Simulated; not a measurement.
`N=[C](Cl)[GeH3]` + H₂O → `N=C(O)Cl` + GeH₄ at 298.15 K and 1 bar (formal hydrolysis of a C–Ge bond).

Isolated molecules relaxed with PBE0-D4/def2-TZVP; ΔE leaves out vibrations. CCSD(T)/CBS is the MP2 limit (def2-TZVPP, def2-QZVPP) plus CCSD(T) − MP2 in def2-TZVPP, frozen cores. This one scheme is used for every species. For Ge outer-core shells are correlated without core-valence functions, which leaves a few kJ/mol of doubt a bond. Scalar relativity is left out up to krypton. One conformer a species, not always the lowest.

```tsv
species	CCSD(T)/CBS energy (Eh)	H − E (kJ/mol)	S (J/(mol·K))
`N=[C](Cl)[GeH3]`	-2631.01470	136.2	329.1
H₂O	-76.37941	66.4	188.7
`N=C(O)Cl`	-628.89533	110.9	280.9
GeH₄	-2078.49493	88.5	217.3
```

H − E and S are ideal-gas, rigid-rotor, harmonic terms from PBE0-D4/def2-TZVP, for one conformer and one mirror image of each species. 1 Eh = 2625.50 kJ/mol, R = 8.31446 J/(mol·K).

Task: By hand: ΔE, ΔH, ΔS and ΔG.

Result: ΔE = (-628.89533) + (-2078.49493) − (-2631.01470) − (-76.37941) = 0.00385 Eh = 10.1 kJ/mol. Δ(H − E) = 110.9 + 88.5 − 136.2 − 66.4 = -3.2, so ΔH = 6.9 kJ/mol. ΔS = 280.9 + 217.3 − 329.1 − 188.7 = -19.6 J/(mol·K). ΔG = 6.9 − 298.15 × (-19.6)/1000 = 12.7 kJ/mol.

Task: By hand: the equilibrium constant, and the temperature at which ΔG would vanish if ΔH and ΔS stayed fixed.

Result: log₁₀ K = −ΔG/(RT ln 10) = -2.2. ΔH and −TΔS have one sign here, so there is no such temperature.

TΔS isn't small against ΔH here. A doubt of 5 kJ/mol in ΔE shifts log₁₀ K by 0.9 here. Other conformers and mirror images would add mixing entropy, several J/(mol·K) or more a flexible species. These are equilibria of isolated gas molecules and say nothing of rates. Largest T1 diagnostic: 0.013 (customary marks: 0.02 for closed shells, 0.045 for open ones).

Wall-clock times of runs on species here (3 to 8 atoms): PBE0-D4/def2-TZVPP single point (4 runs), 0.2 to 2 s each; PBE0-D4/def2-TZVP relaxation (4 runs), 0.8 to 20 s each; CCSD(T)/def2-TZVPP single point (4 runs), 0.3 to 40 s each; PBE0-D4/def2-TZVP vibrational analysis (4 runs), 0.8 to 66 s each. They ran on 2 to 4 threads of Arm Neoverse V1 or Intel Xeon Platinum 8488C (where recorded). Some hosts were shared, so the times are rough. The program was a development build.
